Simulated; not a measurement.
Ta₂C₂. Charge 0, multiplicity 1. Geometry PBE-D4/def2-TZVP.

```csv
atom,x (Å),y (Å),z (Å)
Ta1,-2.2761,-0.1172,1.0225
Ta2,2.2787,0.1109,-1.0174
C3,-0.6250,-0.0281,0.2768
C4,0.6224,0.0344,-0.2818
```

In the def2 sets Ta takes a core potential; there is no spin–orbit coupling. The restricted singlet is unstable towards broken spin symmetry in Hartree–Fock (as tested in another run); at HF/def2-TZVP this wasn't settled. The restricted singlet is unstable towards broken spin symmetry at other levels; at PBE-D4/def2-TZVP, r2SCAN-D4/def2-TZVP, PBE0-D4/def2-TZVP this wasn't settled. Another isomer (triplet) lies 3.31 eV lower at PBE0-D4/def2-TZVP; other spin states weren't run for this one.

**Question.** Estimate the orbital energies around the gap (eV) with HF/def2-TZVP, PBE-D4/def2-TZVP, r2SCAN-D4/def2-TZVP, PBE0-D4/def2-TZVP.

**Answer.** 
```
orbital  HF/def2-TZVP  PBE-D4/def2-TZVP  r2SCAN-D4/def2-TZVP  PBE0-D4/def2-TZVP
 HOMO−5        -10.60             -6.96                -7.25              -8.09
 HOMO−4        -10.60             -6.96                -7.25              -8.09
 HOMO−3         -6.99             -4.79                -4.90              -5.54
 HOMO−2         -6.94             -4.75                -4.87              -5.50
 HOMO−1         -6.91             -4.60                -4.75              -5.32
   HOMO         -6.91             -4.60                -4.75              -5.32
   LUMO          0.86             -3.80                -3.73              -2.53
 LUMO+1          0.86             -3.80                -3.73              -2.53
 LUMO+2          1.37             -3.78                -3.70              -2.51
 LUMO+3          1.53             -3.78                -3.70              -2.51
 LUMO+4          1.57             -2.41                -2.43              -1.78
 LUMO+5          1.57             -2.41                -2.43              -1.78
```

Run times: 4 timed runs behind this (inputs of 4 atoms) took 1.2 to 2.4 s of wall time each, on 4 threads of Arm Neoverse V2. Of these: PBE-D4/def2-TZVP single point, 1.2 s; PBE0-D4/def2-TZVP single point, 1.9 s; r2SCAN-D4/def2-TZVP single point, 2.4 s. Launch command: `dft run in.yaml --threads 4 --pin off --events-out ev --progress --plain --max-ram 3916MiB`. Each time covers all that its run computed. The hosts were shared with other jobs. The program was a development build.
